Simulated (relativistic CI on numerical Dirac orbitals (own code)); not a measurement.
**What each ingredient does to the levels of Cn I**

Base calculation: Dirac-Coulomb-Breit CI, KLI orbitals optimised for each configuration, a model potential for QED, valence Slater integrals scaled by 0.85, P86 correlation energy added to each configuration.

CI space (outside the closed core [Rn] 5f14): 6d10 7s2, 6d10 7s 7p, 6d10 7s 7d, 6d9 7s2 7p, 6d9 7s2 8s, 6d10 7s 8s, 6d10 7s 8p, 6d9 7s2 8p, 6d9 7s2 9s, 6d9 7s2 7d, 6d9 7s2 6f, 6d9 7s2 9p, 6d9 7s2 8d, 6d10 7p2, 6d9 7p3, 6d9 7p2 8s, 6d10 7d2, 6d9 7p 7d2, 6d9 7d2 8s. Double excitations out of closed p, d and f shells are left out; levels of such configurations are missing from the list, as are those of other unlisted configurations, and high levels can miss mixing partners. These lack a partner that the ground configuration has and come out too high: 6d9 7s2 8p, 6d9 7s2 9s, 6d9 7s2 7d, 6d9 7s2 6f, 6d9 7s2 9p.

Variants: (1) Slater integrals left unscaled; (2) no correlation estimate; (3) configuration mixing switched off; (4) non-relativistic limit. Shifts of the energy above 6d10 7s2 1S_0, in cm⁻¹, for the lowest level and the first level of each name with at least 55 % of one term (blank where a level changes its place among those of its configuration and J or its character, or is not in the variant):

```
           Level     Base     Δ(1)     Δ(2)     Δ(3)      Δ(4)
   6d10 7s2 1S_0      0.0      0.0      0.0      0.0       0.0
6d9 7s2 7p 3P°_2  33557.5  -1491.8  -4213.7   -966.0  +64795.4
6d10 7s 7p 3P°_0  44018.9  -1429.9  -3361.9   -519.5  -24635.4
6d10 7s 7p 3P°_1  47067.7  -1338.8  -3550.7  +2463.1  -27684.3
6d9 7s2 7p 3F°_4  55084.6   +355.7  -4255.0   -310.7  +44963.0
6d9 7s2 7p 1D°_2  57845.3    -81.3  -4226.6   -756.0  +45462.5
6d9 7s2 7p 3D°_3  58031.5   +880.6  -4256.5   -304.9          
6d10 7s 7p 3P°_2  67321.5   +453.3  -3401.7  -1973.0  -47938.1
 6d9 7s2 8s 3D_3  69356.1   -190.7  -6955.6    +37.8          
 6d9 7s2 8s 1D_2  69578.6   -150.1  -6955.3    +31.3          
6d10 7s 7p 1P°_1  76459.4  +1801.2  -4876.0  -2011.4  -42669.0
6d9 7s2 7p 3P°_0  77457.5   +602.8  -4228.7  -1135.5  +20895.4
 6d10 7s 8s 3S_1  78229.6   +108.3  -5828.5   -615.3  -39080.4
6d9 7s2 8p 3P°_2  78609.8   +636.8  -7493.9  -1977.3
```

For a near-neutral ion this model can misplace configurations by up to about 10,000 cm⁻¹ (more where the count of f electrons changes) and terms by 10 to 25 % of their spread. Rates follow the energies as ν³ (E1, M1) or ν⁵ (E2), so they and the lifetimes can be off by large factors. The fine structure of a lone outer electron comes out too small, for d and f at times inverted, and misplaced configurations move strength between like terms.

Ionisation energy from the two ground configurations alone: base 12.65 eV; no correlation estimate 11.58 eV.

LS names give the leading component of a level, which can be under half, so a name can repeat, a term be missing and a line seem to break the LS rules.

Timing: 5 timed runs behind this took 3 to 3.8 s of wall time each (median 3.8 s), on one thread of Arm Neoverse V2. The hosts were shared with other jobs.
